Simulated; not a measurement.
Basis sets compared for Zr(C5H4Me)H3 (C₆H₁₀Zr). The state is a singlet with charge 0. Geometry PBE-D4/def2-SVP. The program on 2 threads of AMD EPYC 7R13 on a shared host and a share (18 GiB) of an NVIDIA H100 80GB HBM3; times are rough, and most runs start from earlier orbitals.

Cartesian coordinates in Å:
```
Zr -0.8461 0.0793 1.4417
C 0.2097 -0.3750 -0.7679
C -0.1866 -1.5990 -1.5392
C -0.4032 0.9154 -0.8539
C 0.2707 1.7897 0.0524
C 1.3035 1.0511 0.6963
C 1.2652 -0.2855 0.1935
H 0.0452 -2.5245 -0.9769
H 0.3670 -1.6437 -2.5016
H -1.2679 -1.5958 -1.7803
H -1.2419 1.1811 -1.5073
H 0.0167 2.8393 0.2473
H 1.9860 1.4369 1.4629
H 1.9270 -1.1083 0.4885
H -0.3522 -1.6741 1.8850
H -2.5316 0.2038 0.6311
H -0.5613 1.3094 2.8285
```

In the def2 sets Zr takes a core potential; there is no spin–orbit coupling. LC-ωPBE has ω = 0.4 bohr⁻¹.

Binding counts from free atoms (Zr triplet, C triplet, H doublet) in the same basis, without a counterpoise term.

```csv
level,functions,energy (Eh),HOMO (eV),LUMO (eV),binding per atom (eV),wall time
PBE-D4/def2-SVP,165,-281.2125,-6.22,-2.41,–,3.1 s
PBE-D4/def2-TZVP (with forces),286,-281.4732,-6.26,-2.44,–,2.5 s
PBE0-D4/def2-SVP,165,-281.2243,-7.48,-1.56,4.46,4.2 s
PBE0-D4/def2-TZVP,286,-281.4813,-7.45,-1.57,4.41,2.4 s
LC-ωPBE/def2-TZVP,286,-281.6186,-9.97,0.53,4.37,2.6 s
```

Question: Estimate the rows for PBE-D4/def2-TZVPD, PBE0-D4/def2-TZVPD, LC-ωPBE/def2-TZVPD.

Answer: 
```json
{"level": "PBE-D4/def2-TZVPD", "functions": "352", "energy (Eh)": "-281.4742", "HOMO (eV)": "-6.27", "LUMO (eV)": "-2.45", "binding per atom (eV)": "–", "wall time": "2 s"}
{"level": "PBE0-D4/def2-TZVPD", "functions": "352", "energy (Eh)": "-281.4823", "HOMO (eV)": "-7.45", "LUMO (eV)": "-1.57", "binding per atom (eV)": "4.41", "wall time": "2.2 s"}
{"level": "LC-ωPBE/def2-TZVPD", "functions": "352", "energy (Eh)": "-281.6198", "HOMO (eV)": "-9.97", "LUMO (eV)": "0.52", "binding per atom (eV)": "4.37", "wall time": "2.7 s"}
```
